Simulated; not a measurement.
Species: Rg. Configuration: [Rn] 5f14 6d10 7s1 (a chosen configuration; the ground configuration is not known).

Method: scalar-relativistic Kohn-Sham, r2SCAN, spin-polarised, spherical densities, finite nucleus; open shells are filled with parallel spins first (spin-orbit coupling, left out, can overturn this in heavy ions); meta-GGA in the generalised Kohn-Sham scheme; Fermi nuclear charge, rms radius 6.05 fm (estimated from 0.836 A^(1/3) + 0.57 fm); computed with a radial shooting solver on a logarithmic mesh with Libxc functionals.

Energy parts (hartree):
part                        energy
total                  -45787.0757
kinetic                 60120.1212
electron-nucleus      -121612.0876
Hartree                 16375.3274
exchange-correlation     -670.4367

Orbitals (lengths in bohr, moments of r in powers of bohr; <r^-3> diverges for s and p1/2; r(max) is where P^2 peaks):
| orbital | occ. | eigenvalue (hartree) | <r^-3> | <1/r> | r(max) | <r> |
|---|---|---|---|---|---|---|
| 1s up | 1 | -6896.642 | - | 182.8 | 0.005400 | 0.009981 |
| 1s down | 1 | -6896.642 | - | 182.8 | 0.005400 | 0.009981 |
| 2s up | 1 | -1399.063 | - | 43.18 | 0.03491 | 0.04189 |
| 2s down | 1 | -1399.063 | - | 43.18 | 0.03491 | 0.04189 |
| 2p up | 3 | -1058.001 | 111200 | 30.99 | 0.03223 | 0.04205 |
| 2p down | 3 | -1058.001 | 111200 | 30.99 | 0.03223 | 0.04205 |
| 3s up | 1 | -374.4817 | - | 15.42 | 0.1009 | 0.1093 |
| 3s down | 1 | -374.4814 | - | 15.42 | 0.1009 | 0.1093 |
| 3p up | 3 | -283.1748 | 29210 | 12.13 | 0.1092 | 0.1187 |
| 3p down | 3 | -283.1745 | 29210 | 12.13 | 0.1092 | 0.1187 |
| 3d up | 5 | -226.4805 | 2590 | 10.92 | 0.09054 | 0.1095 |
| 3d down | 5 | -226.4802 | 2590 | 10.92 | 0.09054 | 0.1095 |
| 4s up | 1 | -106.5047 | - | 6.737 | 0.2238 | 0.2332 |
| 4s down | 1 | -106.5041 | - | 6.737 | 0.2238 | 0.2332 |
| 4p up | 3 | -76.89919 | 8457 | 5.512 | 0.2496 | 0.2608 |
| 4p down | 3 | -76.89843 | 8457 | 5.512 | 0.2496 | 0.2608 |
| 4d up | 5 | -55.22878 | 707.1 | 4.929 | 0.2524 | 0.2696 |
| 4d down | 5 | -55.22801 | 707.1 | 4.929 | 0.2524 | 0.2696 |
| 4f up | 7 | -34.98285 | 165.4 | 4.565 | 0.2133 | 0.2564 |
| 4f down | 7 | -34.98219 | 165.4 | 4.565 | 0.2133 | 0.2564 |
| 5s up | 1 | -27.18207 | - | 3.167 | 0.4478 | 0.4630 |
| 5s down | 1 | -27.18160 | - | 3.167 | 0.4479 | 0.4629 |
| 5p up | 3 | -17.43946 | 2362 | 2.604 | 0.5113 | 0.5338 |
| 5p down | 3 | -17.43879 | 2363 | 2.604 | 0.5112 | 0.5337 |
| 5d up | 5 | -9.57795 | 174.8 | 2.225 | 0.5623 | 0.6028 |
| 5d down | 5 | -9.57662 | 174.8 | 2.225 | 0.5623 | 0.6028 |
| 6s down | 1 | -4.68445 | - | 1.432 | 0.8936 | 0.9548 |
| 6s up | 1 | -4.68445 | - | 1.432 | 0.8933 | 0.9547 |
| 5f up | 7 | -2.35153 | 29.30 | 1.780 | 0.6248 | 0.7298 |
| 5f down | 7 | -2.35012 | 29.30 | 1.780 | 0.6248 | 0.7298 |
| 6p up | 3 | -2.10912 | 451.0 | 1.091 | 1.086 | 1.204 |
| 6p down | 3 | -2.10854 | 452.6 | 1.093 | 1.086 | 1.201 |
| 7s up | 1 | -0.33275 | - | 0.5007 | 2.159 | 2.542 |
| 7s down | 0 | -0.28741 | - | 0.4985 | 2.150 | 2.568 |
| 6d up | 5 | -0.24888 | 16.65 | 0.7023 | 1.447 | 1.860 |
| 6d down | 5 | -0.22969 | 17.28 | 0.7125 | 1.435 | 1.835 |

The highest occupied level is 6d down at -6.250 eV. The configuration is held as typed, so some empty levels lie below it. Summed over all electrons, <r^2> = 77.52 bohr^2, which gives a Langevin (diamagnetic) susceptibility term of -61.4 x 10^-6 cm^3/mol. The spin density at the nucleus is 1530 e/bohr^3 (1s 6, 2s 3, 3s 1, 4s -0, 5s 2, 6s 17, 7s 1501). The electron density at the nucleus is 3.695e+07 e/bohr^3 (large components only). Spin moment in Bohr magnetons: 1. The density falls to 0.001 e/bohr^3 at r = 4.32 bohr.

Cost: the calculation behind this needed 0.48 s (wall time) on one thread (processor not recorded).
